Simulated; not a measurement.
# Competing steps

Reactants: CH₆OSi ([CH3][O][SiH3]) + AsH₃ (brackets give SMILES or just the links). Saddle points were found for several chosen steps; others may exist. Gas-phase electronic energies, without zero-point energy, by CCSD(T) at an estimated basis limit (MP2 extrapolated from triple and quadruple zeta, plus CCSD(T) − MP2 in triple zeta); the program, def2-TZVPP and QZVPP, frozen cores, on PBE0-D4/def2-TZVP structures. Extrapolation: Hartree–Fock as exp(−7.88 √X), correlation as X^−2.97. No counterpoise correction.

(1) Rank the steps by the energy of their saddle points, lowest first, and give each saddle's height above the lowest. (An estimate is asked for; the value comes from the calculation.)
A. four-centre ligand exchange, to CH₇AsOSi ([CH3][O][SiH2][AsH2]) + H₂ (breaks or loosens As–H, H–Si; forms As–Si, H–H)
B. four-centre ligand exchange, to SiAsH₅ ([SiH3][AsH2]) + CH₄O ([CH3][OH]) (breaks or loosens As–H, O–Si; forms As–Si, H–O)

(2) Does the lowest of these saddles lead to the lowest end structure (the products still in contact)? (A judgement: the text doesn't fix the answer.)

The T1 diagnostic stays at or below 0.013. The filled d shells of As are correlated in sets not built for that, so values that involve them are less sure.

For scale, one of the runs: CCSD(T)/def2-TZVPP, 278 basis functions, launched by `dft run in.yaml --threads 8 --pin off --events-out ev --progress --plain --max-ram 19148MiB`. Time: 3.3 min of wall clock on 8 CPU threads of an Arm Neoverse V1; the host was shared. Peak host memory: 7.8 GiB.

Results:

(1) The calculation gives: B (0.0 kJ/mol), A (64.5 kJ/mol). Heights count from the lowest.

The lowest of these saddles lies at 171.5 kJ/mol relative to the separated reactants.

(2) By the calculation: No: the step over a higher saddle ends lower. Relative to the separated reactants, the ends lie at 47.5 (SiAsH₅ ([SiH3][AsH2]) + CH₄O ([CH3][OH])); -17.4 (CH₇AsOSi ([CH3][O][SiH2][AsH2]) + H₂) kJ/mol.
